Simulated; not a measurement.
Ag(CO)F (AgCOF), relaxed as a singlet with RKS PBE-D4/def2-TZVP, starting from the GFN2-xTB geometry. Force threshold 0.02 eV/Å.

In the def2 sets Ag takes a core potential; there is no spin–orbit coupling.

Start:

Cartesian coordinates in Å:
```
Ag -0.436 -0.627 -0.050
C 0.640 0.943 0.106
O 1.286 1.870 0.171
F -1.490 -2.186 -0.226
```

Task: Estimate the energy that the relaxation releases and the steps that it takes.

Result: 0.7 kcal/mol, in 5 steps; 4.1 s on 4 threads of Arm Neoverse V1 on a shared host. No frequencies were taken in this run, so the end may be a saddle point.

Task: Does the start keep its bonding and symmetry?

Result: By distances, no bond broke or formed. The bond that changes most is Ag1–F4, from 1.89 to 1.94 Å (atoms count from 1). Point group C∞v at the start, C∞v at the end, both within 0.05 Å.

Task: Predict the relaxed structure.

Result: 
```csv
atom,x (Å),y (Å),z (Å)
Ag1,-0.4305,-0.6240,-0.0547
C2,0.6494,0.9538,0.1009
O3,1.2965,1.8896,0.1794
F4,-1.5154,-2.2194,-0.2256
```
Bond lengths: 1 × Ag–C 1.92 Å; 1 × C–O 1.14 Å; 1 × Ag–F 1.94 Å.
